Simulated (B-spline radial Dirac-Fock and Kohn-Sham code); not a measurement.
# How the binding energies of Pu add up

System: neutral plutonium, configuration [Rn] 5f5 6d1 7s2 (an excited configuration); nuclear rms radius 5.8948 fm (A = 244).

These are calculated numbers from a radial finite-basis atomic code; the model is ΔSCF Dirac-Fock with Breit, self-energy and vacuum polarisation, finite nucleus, configuration average. No correlation. Energies are counted from the vacuum level.

All terms are in eV, carry their sign (relaxation lowers the binding energy) and add up to the binding energy; ⟨r⟩ is the mean radius of the orbital in the initial state.

| subshell | −ε (Koopmans) | relaxation | Breit | QED | binding energy | ⟨r⟩ (bohr) |
| --- | --- | --- | --- | --- | --- | --- |
| K | 122691.7 | -108.74 | -517.38 | -276.67 | 121788.9 | 0.013 |
| L1 | 23298.5 | -66.02 | -64.86 | -46.40 | 23121.3 | 0.055 |
| L2 | 22457.9 | -72.01 | -107.40 | -4.09 | 22274.4 | 0.044 |
| L3 | 18192.1 | -65.51 | -56.37 | -6.15 | 18064.0 | 0.055 |
| M1 | 6011.4 | -38.50 | -12.91 | -10.90 | 5949.1 | 0.142 |
| M2 | 5629.1 | -40.16 | -21.79 | -1.28 | 5565.9 | 0.134 |
| M3 | 4630.8 | -36.57 | -10.64 | -1.65 | 4581.9 | 0.152 |
| M4 | 4031.2 | -40.37 | -9.47 | 0.76 | 3982.1 | 0.131 |
| M5 | 3832.6 | -39.20 | -6.24 | 0.27 | 3787.4 | 0.137 |
| N1 | 1599.8 | -19.19 | -2.96 | -2.90 | 1574.8 | 0.309 |
| N2 | 1425.2 | -19.38 | -5.14 | -0.27 | 1400.4 | 0.307 |
| N3 | 1158.8 | -17.49 | -2.12 | -0.38 | 1138.8 | 0.343 |
| N4 | 880.4 | -17.82 | -1.57 | 0.23 | 861.3 | 0.339 |
| N5 | 831.4 | -17.26 | -0.79 | 0.12 | 813.5 | 0.350 |
| N6 | 464.4 | -18.18 | -0.01 | 0.22 | 446.4 | 0.337 |
| N7 | 451.5 | -17.88 | 0.34 | 0.17 | 434.2 | 0.343 |
| O1 | 375.6 | -8.93 | -0.64 | -0.71 | 365.3 | 0.644 |
| O2 | 304.3 | -8.63 | -1.10 | -0.03 | 294.5 | 0.669 |
| O3 | 239.9 | -7.64 | -0.36 | -0.06 | 231.9 | 0.744 |
| O4 | 132.0 | -6.80 | -0.17 | 0.07 | 125.1 | 0.829 |
| O5 | 122.1 | -6.50 | -0.02 | 0.05 | 115.7 | 0.857 |
| O6,7 | 11.54 | -3.80 | 0.11 | 0.04 | 7.89 | 1.322 |
| P1 | 62.74 | -2.88 | -0.11 | -0.14 | 59.62 | 1.428 |
| P2 | 39.54 | -2.58 | -0.17 | 0.01 | 36.79 | 1.583 |
| P3 | 28.19 | -2.01 | -0.04 | 0.00 | 26.15 | 1.824 |
| P4,5 | 5.05 | -0.61 | 0.01 | 0.01 | 4.47 | 3.220 |
| Q1 | 5.70 | -0.27 | -0.01 | -0.01 | 5.41 | 4.207 |

For the deepest level, K (1s), the Breit terms make up -0.425 % of the binding energy, QED -0.227 % and orbital relaxation -0.089 %.

Spin-orbit splittings: 2p 4210.3 eV, 3p 983.9 eV, 3d 194.7 eV, 4p 261.6 eV, 4d 47.78 eV, 4f 12.24 eV, 5p 62.64 eV, 5d 9.44 eV.
